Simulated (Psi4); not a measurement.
Psi4 was given this input:
```
memory 2 GB

molecule {
1 1
  Sb    0.37750143   -0.02033636    0.45805429
  Cl    0.77066814    0.35397311   -1.77453146
  Cl   -2.58737459   -0.37475234    0.38306288
}

set basis 3-21g
set scf_type pk

energy('b3lyp')
print_variables()
```

What does this run give for the nuclear repulsion energy, number of basis functions, total energy?


| Property | Result |
|---|---|
| nuclear repulsion energy | 390.9757 Eh |
| number of basis functions | 59 |
| total energy | -7204.4368 Eh |
